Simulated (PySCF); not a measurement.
BGeH₅O₂, SMILES O[B](O)[GeH3]. Atoms are numbered in the order given.

```xyz
9

B     -1.0146     0.1147     0.3641
Ge     0.9399    -0.1020    -0.3355
H      1.1363    -1.4538    -1.0486
H      1.3081     0.9975    -1.3514
H      1.9657    -0.0467     0.8139
O     -1.3768    -0.2696     1.6186
H     -0.6474    -0.6159     2.1406
O     -2.0054     0.6324    -0.4127
H     -1.7083     0.9056    -1.2852
```

The structure is a stationary point at ωB97X-D3(BJ)/def2-SVP. This is a generated structure with no PubChem entry under its InChIKey; it may be hypothetical. The values are those of a single conformer.

These are PBE/def2-TZVP (PySCF) values and carry that method's errors.

ESP charges are fitted to the potential on shells at 1.4 to 2.0 van der Waals radii. Atomic charges (e):

```tsv
atom	ESP fit	Löwdin	meta-Löwdin
B1	…	-1.08	0.27
Ge2	-0.13	0.36	0.07
H3	…	-0.04	-0.03
H4	…	-0.04	-0.04
H5	…	-0.04	-0.04
O6	-0.52	0.22	-0.47
H7	…	0.21	0.36
O8	-0.53	0.22	-0.47
H9	…	0.21	0.36
```

Problem. Some entries are withheld; supply them. (The exact figures need the calculation; the answer reports its results.)

Solution. 
- B1, ESP fit: 0.44
- H3, ESP fit: -0.01
- H4, ESP fit: -0.01
- H5, ESP fit: -0.01
- H7, ESP fit: 0.39
- H9, ESP fit: 0.39
